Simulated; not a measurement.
Results of a calculation; reference values are marked as such.
Spin polarisation of the 6d3 shell in Sg2+. Start: [Rn] 5f14 6d(up 1.5, down 1.5) 7s(up 0.5, down 0.5); electrons of 6d are moved from spin down to spin up, other shells keep equal spins. Level of theory: scalar-relativistic Kohn-Sham, r2SCAN, spin-polarised, spherical densities, finite nucleus; meta-GGA in the generalised Kohn-Sham scheme; Fermi nuclear charge, rms radius of each element as measured or else 0.836 A^(1/3) + 0.57 fm (a radial shooting solver on a logarithmic mesh with Libxc functionals).

moment (Bohr magnetons)  E - E(0) (eV)  e(6d up) (eV)  e(6d down) (eV)  7s down minus up (eV)  5f down minus up (eV)
0                                0.000        -20.108          -20.108                 0.000                  0.000
0.75                            -0.122        -20.419          -19.770                  0.530                  0.095
1.5                             -0.488        -20.704          -19.398                  1.075                  0.189
2.25                            -1.104        -20.965          -18.979                  1.655                  0.285
3                               -1.987        -21.204          -18.456                  2.225                  0.381

At moment 3 the spin-polarisation energy is -1.987 eV and the 6d exchange splitting 2.749 eV, that is 0.916 eV per Bohr magneton; E = -I m^2/4 would give I = 0.883 eV.

Time and hardware: 5 timed runs behind this needed 0.24 to 0.27 s of wall time each (median 0.24 s), on one thread (processor not recorded).
